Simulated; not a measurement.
Results at the PBE0-D4/def2-TZVP geometry: HOMO–LUMO gap (PBE0/def2-TZVPP) 6.13 eV; LUMO energy (ωB97M-V/def2-TZVPP) 0.58 eV; size of the dipole moment (ωB97M-V/def2-TZVPP) 1.96 D.

Each molecule was computed in one conformer, which needn't be the lowest.

Task: Which molecule gave them?
A. `C=CC(F)(F)Cl`
B. `N[CH2][ZnH]`
C. `CB(O)[SiH3]`
D. `CS[SiH]([SiH3])[CH2][InH2]`

Result: D. The others give `N[CH2][ZnH]`: 5.93, 0.89, 1.49; `CB(O)[SiH3]`: 6.95, 1.24, 0.53; `C=CC(F)(F)Cl`: 7.56, 1.22, 2.22.

Wall-clock times of runs on species here: PBE0-D4/def2-TZVP vibrational analysis (3 runs), 1.8 to 3.1 min each. They ran on 2 to 4 threads of various Arm Neoverse and Intel Xeon processors. Shared hosts; development build.
